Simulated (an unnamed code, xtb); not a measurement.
Two isomers of C4H5NSSe

Structure a: `[SeH]Cc1cncs1`, a singlet. Structure b: `C[Se]c1cscn1`, a singlet. Both are isolated molecules in the gas phase, relaxed with r2SCAN-D4/def2-SVP; the shapes shown needn't be the lowest conformers.

a (Å):

```xyz
12

C    -0.9963   -0.0487    1.0407
C     0.0270   -0.9589    1.6080
C     1.3982   -0.8004    1.6025
C     1.3458   -2.7196    2.6610
N     2.1283   -1.7896    2.1957
S    -0.3564   -2.4561    2.4004
Se   -2.0088   -0.7939   -0.4961
H    -0.7996   -1.0916   -1.2796
H    -0.5207    0.8910    0.7255
H    -1.7854    0.1990    1.7674
H     1.9068    0.0616    1.1614
H     1.6924   -3.6183    3.1786
```

b (Å):

```csv
atom,x (Å),y (Å),z (Å)
C,-1.6881,-1.9488,0.2097
C,0.2557,-0.4823,1.7620
C,0.9404,0.4457,2.5225
C,2.1665,-1.5602,1.9226
N,0.9587,-1.6071,1.4317
S,2.5355,-0.1305,2.8302
Se,-1.5446,-0.2683,1.1819
H,-2.7102,-1.9753,-0.1927
H,-0.9551,-1.9753,-0.6058
H,-1.5226,-2.7923,0.8908
H,0.5977,1.4068,2.9043
H,2.9132,-2.3474,1.7897
```

Quicker runs give these differences E(b) − E(a): GFN2-xTB +0.016 eV; HF/STO-3G −0.323 eV (at GFN2-xTB geometries); r2SCAN-D4/def2-SVP//GFN2-xTB +0.060 eV.

Problem. Which of the two would you expect CCSD(T)/def2-SVP + ΔMP2/def2-TZVPP electronic energies to favour?

Solution. Too close to call at this level: CCSD(T)/def2-SVP + ΔMP2/def2-TZVPP gives E(b) − E(a) = +0.008 eV.

Level by level:

```json
{"level": "GFN2-xTB", "geometry": "GFN2-xTB", "E(b) − E(a) (eV)": "+0.016", "departure from the last row (eV)": "+0.009", "job, with rough time for the two": "optimisation"}
{"level": "HF/STO-3G", "geometry": "GFN2-xTB", "E(b) − E(a) (eV)": "−0.323", "departure from the last row (eV)": "−0.330", "job, with rough time for the two": "single point, 0.62 s"}
{"level": "r2SCAN-D4/def2-SVP//GFN2-xTB", "geometry": "GFN2-xTB", "E(b) − E(a) (eV)": "+0.060", "departure from the last row (eV)": "+0.052", "job, with rough time for the two": "single point, 5.2 s"}
{"level": "r2SCAN-D4/def2-SVP", "geometry": "r2SCAN-D4/def2-SVP", "E(b) − E(a) (eV)": "+0.088", "departure from the last row (eV)": "+0.080", "job, with rough time for the two": "optimisation, 57 s"}
{"level": "HF/def2-SVP", "geometry": "r2SCAN-D4/def2-SVP", "E(b) − E(a) (eV)": "+0.201", "departure from the last row (eV)": "+0.193", "job, with rough time for the two": "part of the CCSD(T) run"}
{"level": "MP2/def2-SVP", "geometry": "r2SCAN-D4/def2-SVP", "E(b) − E(a) (eV)": "+0.147", "departure from the last row (eV)": "+0.139", "job, with rough time for the two": "part of the CCSD(T) run"}
{"level": "CCSD(T)/def2-SVP", "geometry": "r2SCAN-D4/def2-SVP", "E(b) − E(a) (eV)": "+0.186", "departure from the last row (eV)": "+0.179", "job, with rough time for the two": "single point"}
{"level": "CCSD(T)/def2-SVP + ΔMP2/def2-TZVPP", "geometry": "r2SCAN-D4/def2-SVP", "E(b) − E(a) (eV)": "+0.008", "departure from the last row (eV)": "", "job, with rough time for the two": "single point, 1.8 min"}
```

As drawn, b has 1 C–Se, 1 C–H in place of 1 C–C, 1 Se–H.

The largest departure from CCSD(T)/def2-SVP + ΔMP2/def2-TZVPP is that of HF/STO-3G, 0.330 eV. The last row adds to CCSD(T) the change of the MP2 difference between the two basis sets, here −0.179 eV, a large step that makes the value less sure.

With thermal terms from frequencies at re-optimised GFN2-xTB minima (ideal gas, soft modes damped towards free rotors, one conformer each, 298.15 K, 1 atm): on the last row, ΔE + ΔZPE = +0.062, ΔH = +0.072, ΔG = +0.057 eV.

The correlated steps freeze 19 core orbitals; the filled d shell of Se is correlated, in a basis made for valence electrons. Programs: unnamed code, xtb 6.7.1; the last row on 4 threads of Arm Neoverse V1 on a shared host.
